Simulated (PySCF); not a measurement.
From one molecule to another.

First species: C6H15FSi2.
SMILES with atom numbers: `[CH3:1][CH2:2]/[C:3](=[CH:4]/[SiH2:5][CH2:6][F:7])[CH2:8][SiH3:9]` (hydrogens: H10, H11, H12 on C1; H13, H14 on C2; H15 on C4; H16, H17 on Si5; H18, H19 on C6; H20, H21 on C8; H22, H23, H24 on Si9)

Structure used (GFN2-xTB), in Å, numbered top down from 1:
```xyz
24
C6H15FSi2 angstrom
C     -2.5187    1.0002    0.0527
C     -1.8040    0.5390   -1.2181
C     -0.4368   -0.0230   -0.9160
C      0.5487    0.7647   -0.4754
Si     2.2717    0.2087   -0.0057
C      3.1518    1.7742    0.6655
F      4.4533    1.4720    1.0196
C     -0.2773   -1.4903   -1.0910
Si    -1.0505   -2.4797    0.3511
H     -3.5097    1.3785   -0.1884
H     -2.6223    0.1729    0.7508
H     -1.9569    1.7915    0.5421
H     -2.4144   -0.2163   -1.7162
H     -1.7052    1.3911   -1.8959
H      0.3258    1.8218   -0.3723
H      3.0586   -0.2778   -1.1477
H      2.2935   -0.8004    1.0624
H      2.6798    2.1768    1.5654
H      3.2172    2.5748   -0.0757
H      0.7801   -1.7436   -1.1559
H     -0.7506   -1.8041   -2.0232
H     -0.5744   -1.9338    1.6209
H     -2.5127   -2.3952    0.2896
H     -0.6587   -3.8822    0.2025
```

Second species: C3H12O4Si2.
Atom-mapped SMILES: `[CH3:1][CH:2]([CH3:3])[O:4][SiH2:5][O:6][SiH:7]([OH:8])[OH:9]` (hydrogens: H10, H11, H12 on C1; H13 on C2; H14, H15, H16 on C3; H17, H18 on Si5; H19 on Si7; H20 on O8; H21 on O9)

Levels: PBE0/pcSseg-1 for HOMO energy, LUMO energy and HOMO–LUMO gap. Geometries: GFN2-xTB. All species are isolated and taken at one optimised geometry, non-relativistic unless stated; the electronic structure was computed with PySCF and density fitting.

The conformers computed, where there is a choice (atom-mapped SMILES and torsion angles):
- `[CH3:1][CH2:2]/[C:3](=[CH:4]/[SiH2:5][CH2:6][F:7])[CH2:8][SiH3:9]`: C1–C2–C3–C4 -68°, C3–C4–Si5–C6 -176°, C4–Si5–C6–F7 -179°, C2–C3–C8–Si9 -77°

The conformers of `CC(C)O[SiH2]O[SiH](O)O` aren't listed.

Values for the first species:

- HOMO energy: -7.11 eV
- LUMO energy: -0.51 eV
- HOMO–LUMO gap: 6.60 eV

Question: Estimate the same properties for the second species, and the change in each.

Answer: 
| property | first | second | second less first |
| --- | --- | --- | --- |
| HOMO energy | -7.11 eV | -7.95 eV | -0.84 eV |
| LUMO energy | -0.51 eV | 0.84 eV | +1.35 eV |
| HOMO–LUMO gap | 6.60 eV | 8.79 eV | +2.19 eV |

Run times: of two timed runs behind this (PBE0/pcSseg-1 NMR shielding; inputs of 21 to 24 atoms), the shorter needed 1.9 min of wall time and the longer 2.2 min, on one thread of Arm Neoverse N1. The hosts were shared with other jobs, which can slow a run.
